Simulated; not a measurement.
Polarisabilities and homonuclear dispersion coefficients (atomic units). Calculated with a radial shooting solver on a logarithmic mesh with Libxc functionals: scalar-relativistic Kohn-Sham, LB94 model potential, spin-polarised, spherical densities, finite nucleus; open shells are filled with parallel spins first; Fermi nuclear charge, rms radius of each element as measured or else 0.836 A^(1/3) + 0.57 fm. Response by self-consistent Sternheimer equations with the Hartree and adiabatic LDA kernel, the relativistic mass of each level held fixed and spin-orbit coupling left out. For heavy and open-shell atoms this level of theory can miss by tens of per cent. "Uncoupled" leaves out the induced potential. Quadrupole and octupole values are given only where no p, d or f shell is open.

species  configuration  alpha1 (bohr^3)  alpha1, uncoupled  alpha2 (bohr^5)  alpha3 (bohr^7)      C6      C8  recommended alpha1
Ni        [Ar] 3d8 4s2            34.96              62.34                -                -   245.9       -            49 +/- 3
Cu+          [Ar] 3d10            5.923              8.018            35.66            150.5   19.56   345.9                   -
Zn2+         [Ar] 3d10            2.564              3.277            7.727            25.58   6.856   76.68                   -
Ga3+         [Ar] 3d10            1.375              1.701            2.735            6.966   3.082   25.01                   -
Ge4+         [Ar] 3d10           0.8372              1.013            1.228            2.477   1.608   10.19                   -
As5+         [Ar] 3d10           0.5537             0.6604           0.6378            1.047  0.9261   4.792                   -
Se6+         [Ar] 3d10           0.3882             0.4578           0.3654           0.4992  0.5724   2.490                   -
Br7+         [Ar] 3d10           0.2840             0.3321           0.2246           0.2604  0.3729   1.393                   -
Kr8+         [Ar] 3d10           0.2147             0.2493           0.1456           0.1454  0.2531  0.8246                   -

Recommended values: Schwerdtfeger and Nagle, table of static dipole polarisabilities (2023 update), measured or computed.

Time and hardware: 9 timed runs behind this took 1.2 to 1.6 s of wall time each (median 1.3 s), on one thread (processor not recorded).
